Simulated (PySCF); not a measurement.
All of these have the formula C7H9F. Method: TDDFT PBE0/def2-SVPD, vertical, gas phase, core orbitals frozen in the response in PySCF 2.14.0, density-fitted response routines. Geometries: GFN2-xTB; one conformer of each isolated species. Triplets are in the Tamm–Dancoff approximation.

Problem. Rank by computed LUMO energy, lowest first.
A. `F[C@@H]1C=CC=CCC1`
B. `C=CCC1(CF)C=C1`
C. `FCC1=CC[C@@H]2C[C@H]12`
D. `C=C(C)[C@@H]1[C@H]2[C@@H](F)[C@@H]12`
E. `CC1=C(F)[C@@H]2C[C@@H]2C1`

Solution. A (-1.05 eV), B (-0.41 eV), D (0.04 eV), C (0.39 eV), E (0.66 eV).

```csv
SMILES,LUMO (eV),T1 (eV),first f ≥ 0.01 (nm),f (S1),HOMO (eV),S1 mainly
F[C@@H]1C=CC=CCC1,-1.05,2.96,246,0.198,-6.62,H→L (97%)
C=CCC1(CF)C=C1,-0.41,4.04,213,0.014,-7.23,H→L (90%)
C=C(C)[C@@H]1[C@H]2[C@@H](F)[C@@H]12,0.04,4.13,188,0.266,-7.10,H→L (94%)
FCC1=CC[C@@H]2C[C@H]12,0.39,4.12,195,0.140,-6.66,H→L (88%)
CC1=C(F)[C@@H]2C[C@@H]2C1,0.66,4.19,195,0.005,-6.39,H→L+1 (70%)
```

H and L stand for HOMO and LUMO.

- `F[C@@H]1C=CC=CCC1`: Löwdin shares by element: HOMO carbon 79% or more (atoms not listed hold the other 21%); LUMO carbon 74% or more (atoms not listed hold the other 26%).
- `C=CCC1(CF)C=C1`: Löwdin shares by element: HOMO carbon 64% or more (atoms not listed hold the other 36%); LUMO carbon 70% or more, hydrogen 14% or more (atoms not listed hold the other 17%).
- `C=C(C)[C@@H]1[C@H]2[C@@H](F)[C@@H]12`: Löwdin shares by element: HOMO carbon 75% or more (atoms not listed hold the other 25%); LUMO carbon 65% or more, hydrogen 6% or more (atoms not listed hold the other 29%).
- `FCC1=CC[C@@H]2C[C@H]12`: Löwdin shares by element: HOMO carbon 73% or more (atoms not listed hold the other 27%); LUMO carbon 68% or more (atoms not listed hold the other 32%).
- `CC1=C(F)[C@@H]2C[C@@H]2C1`: Löwdin shares by element: HOMO carbon 61% or more, fluorine 8% (atoms not listed hold the other 31%); LUMO carbon 56% or more (atoms not listed hold the other 44%).

Run times: 5 timed runs behind this (TDDFT PBE0/def2-SVPD; inputs of 17 atoms) needed 48 to 83 s of wall time each (median 56 s), on one thread of various Arm Neoverse and Intel Xeon processors (where recorded). Some hosts were shared with other jobs, which can slow a run.
